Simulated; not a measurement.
Values are calculated unless marked as measured or tabulated.
Mo XX, configuration [Ar] 3d5.

Code: a radial shooting solver on a logarithmic mesh with Libxc functionals. Model: scalar-relativistic Kohn-Sham, PBE, spin-unpolarised, spherical densities, point nucleus.

Energy parts (eV):
total: -105045.545
kinetic: 108482.443
electron-nucleus: -238168.754
Hartree: 27419.700
exchange-correlation: -2778.934

Orbitals (lengths in bohr, moments of r in powers of bohr):
orbital  occ.  eigenvalue (eV)  <1/r>
1s          2        -20474.40  43.55
2s          2        -3443.804  9.840
2p          6        -3149.633  9.559
3s          2        -1040.832  3.593
3p          6        -944.0822  3.453
3d          5        -795.9880  3.271
4s          0        -478.6446  1.711
4p          0        -442.7027  1.643

The highest occupied level is 3d at -795.99 eV. The density falls to 0.001 e/bohr^3 at r = 1.20 bohr. For comparison, the ionisation energy in NIST's Atomic Spectra Database is 829 eV (theoretical). In exact Kohn-Sham theory the highest level is minus the ionisation energy, but local and semilocal functionals leave it too shallow, through self-interaction and a potential that decays too fast; potentials with the right tail come closer.

Beside tabulated values, note that spin-unpolarised runs miss the spin-polarisation part of the exchange energy of open shells.

Time and hardware: the calculation behind this took 0.07 s on one thread (processor not recorded).
